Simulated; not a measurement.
Reaction (formal exchange of groups at a C–N bond): `C[NH][Al]([CH3])[Cl]` + `F/C=C/Br` → `C/C(Br)=C\F` + `[CH3][Al]([NH2])[Cl]`

Gas-phase electronic energies from the program, PBE0-D4/def2-TZVP geometries. CBS: MP2 limit from def2 TZ/QZ plus the TZ coupled-cluster correction, frozen cores. Double bonds are as drawn, so ΔE can hold a change between cis and trans. DFT in def2-TZVPP. For Br outer-core shells are correlated without core-valence functions, which leaves a few kJ/mol of doubt a bond. Scalar relativity is left out up to krypton. Each species was taken in one conformer, which may not be the lowest.

`C[NH][Al]([CH3])[Cl]`:

Z-matrix (Å, degrees):
```
C
N 1 1.447
H 1 1.096 2 112.4
H 1 1.096 2 112.3 3 121.6
H 1 1.093 2 110.1 3 -119.2
Al 2 1.762 1 128.9 3 119.2
H 2 1.009 1 112.2 3 -60.8
Cl 6 2.108 2 115.1 1 -180.0
C 6 1.937 2 124.3 1 -0.0
H 9 1.094 6 110.7 2 121.3
H 9 1.094 6 110.7 2 -120.5
H 9 1.092 6 112.5 2 0.4
```

`F/C=C/Br`:

Cartesian coordinates in Å:
```
F 1.595 0.044 0.919
C 0.698 -0.063 -0.062
C -0.590 0.077 0.184
Br -1.859 -0.071 -1.182
H 1.139 -0.267 -1.030
H -0.983 0.280 1.171
```

`C/C(Br)=C\F`:

Z-matrix (Å, degrees):
```
C
C 1 1.483
H 1 1.093 2 110.7
H 1 1.093 2 110.7 3 -119.2
H 1 1.091 2 110.1 3 120.4
Br 2 1.890 1 116.6 3 59.6
C 2 1.323 1 126.5 3 -120.4
F 7 1.338 2 120.9 1 -0.0
H 7 1.082 2 125.7 1 180.0
```

`[CH3][Al]([NH2])[Cl]`:

```xyz
9

C    -0.502   -0.771    1.198
Al    0.451   -0.175   -0.379
N     0.117    1.340   -1.210
Cl    1.990   -1.351   -1.207
H    -0.996   -1.730    1.015
H    -1.264   -0.054    1.514
H     0.186   -0.924    2.034
H     0.605    1.660   -2.031
H    -0.586    2.006   -0.935
```

```json
{"species": "`C[NH][Al]([CH3])[Cl]`", "B2PLYP energy (Eh)": "-837.63283"}
{"species": "`F/C=C/Br`", "B2PLYP energy (Eh)": "-2750.94566"}
{"species": "`C/C(Br)=C\\F`", "B2PLYP energy (Eh)": "-2790.24254"}
{"species": "`[CH3][Al]([NH2])[Cl]`", "B2PLYP energy (Eh)": "-798.35971"}
```

Problem. Work out ΔE.

Solution. ΔE = (-2790.24254) + (-798.35971) − (-837.63283) − (-2750.94566) = -0.02376 Eh = -14.9 kcal/mol. CCSD(T)/CBS gives -15.8 kcal/mol.

Problem. What do rigid-rotor, harmonic-oscillator terms from PBE0-D4/def2-TZVP frequencies (298.15 K, 1 bar) make of the CCSD(T)/CBS value? (Estimate.)

Solution. The program gave: ΔZPE = -0.3 kcal/mol, ΔH = -16.1 kcal/mol, ΔS = -4 J/(mol·K), ΔG = -15.9 kcal/mol.

Largest T1 diagnostic among the species: 0.010.

In def2-TZVPP, CCSD(T) changes the Hartree–Fock value by −1.5 kcal/mol (the triples alone add −0.2 kcal/mol) and MP2 changes it by −2.9 kcal/mol. Leaving LDA and LC-ωPBE aside and taking each functional with its dispersion term where it has one, the values, not all of them listed here, spread over 1.7 kcal/mol, from B97M-V to BLYP-D4. LDA lies −1.4 kcal/mol from PBE without D4. From BLYP to BHLYP (50 % exact exchange), in def2-TZVPP and without D4, ΔE moves by −0.8 kcal/mol.

Wall times of runs on species here (6 to 12 atoms): BLYP-D4/def2-TZVPP single point (4 runs), 2.1 to 2.6 s each; LC-wPBE/def2-TZVPP single point (2 runs), 2.6 to 2.7 s each; PBE0-D4/def2-TZVPP single point (4 runs), 2.9 to 3.9 s each; PBE0-D4/def2-TZVP relaxation (4 runs), 24 to 55 s each; CCSD(T)/def2-TZVPP single point (4 runs), 79 s to 3.9 min each; PBE0-D4/def2-TZVP vibrational analysis (4 runs), 92 s to 3.3 min each. They ran on 2 to 4 threads of Arm Neoverse V1 (where recorded). Some hosts were shared, and the program was a development build.
